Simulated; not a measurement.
Start from `BC([SiH3])[SiH2]Cl` and change one atom or group to get `BC([SiH3])S[SiH3]`.

PBE0-D4/def2-TZVP geometries, multiplicity 1. Each molecule was computed in one conformer, which needn't be the lowest.

```csv
property,`BC([SiH3])[SiH2]Cl`
LUMO energy (B3LYP/def2-TZVPP) / eV,-1.72
HOMO energy (ωB97M-V/def2-TZVPP) / eV,-10.90
HOMO energy (PBE0/def2-TZVPP) / eV,-8.68
size of the dipole moment (B3LYP/def2-TZVPP) / D,1.68
LUMO energy (PBE/def2-TZVPP) / eV,-2.50
LUMO energy (PBE0/def2-TZVPP) / eV,-1.53
```

Q: What does the change do to each property? (Estimate.)

A: Computed: 
```csv
property,`BC([SiH3])S[SiH3]`,shift
LUMO energy (B3LYP/def2-TZVPP) / eV,-1.87,-0.15
HOMO energy (ωB97M-V/def2-TZVPP) / eV,-9.06,1.84
HOMO energy (PBE0/def2-TZVPP) / eV,-6.92,1.76
size of the dipole moment (B3LYP/def2-TZVPP) / D,1.38,-0.30
LUMO energy (PBE/def2-TZVPP) / eV,-2.64,-0.14
LUMO energy (PBE0/def2-TZVPP) / eV,-1.68,-0.15
```

With PBE0 the HOMO rises by 1.76 eV and the LUMO falls by 0.15 eV, so the gap narrows by about 1.91 eV. PBE moves the HOMO by 1.57 eV and ωB97M-V by 1.84 eV. Dipoles are sizes alone; their direction can turn.

B3LYP here is the variant with VWN-RPA as its local correlation; programs differ in this.

Positive LUMOs are unbound, so they and the gaps depend on the basis.

Wall times of runs on species here (13 to 14 atoms): PBE0-D4/def2-TZVPP single point (2 runs), 6 to 6.5 s each; wB97M-V/def2-TZVPP single point (2 runs), 21 to 22 s each; PBE0-D4/def2-TZVP relaxation (2 runs), 84 s to 2.7 min each. They ran on 4 threads of Arm Neoverse V1. The hosts were shared, and the program was a development build.
